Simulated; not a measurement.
A geometry optimisation was started from the structure below. IrO, multiplicity 4.

```xyz
2

Ir    -0.0439    -0.0199    -0.9455
O      0.0439     0.0199     0.9455
```
Charge 0, spin multiplicity 4.

**Question.** Where does a relaxation with r2SCAN/def2-TZVP with def2 ECPs, unrestricted as run take it?

**Answer.** After 4 energy evaluations the energy has fallen by 51.8 kJ/mol and the intended bonds are there. The end point (C∞v): minimum.

Final geometry:
```xyz
2

Ir    -0.0398    -0.0180    -0.8575
O      0.0398     0.0180     0.8575
```

No other multiplicity that converged ends lower. At the end point <S²> = 3.77. Spin–orbit coupling is left out, which matters for heavy atoms. Bonds are judged by distance (1.2 times the sum of covalent radii, 1.32 for bridging hydrogen, 1.5 where pieces are held stiffly; atoms across a flat four-ring of two O, N, S or halogen bridges, and doubly bridged s-block atoms, are not joined).
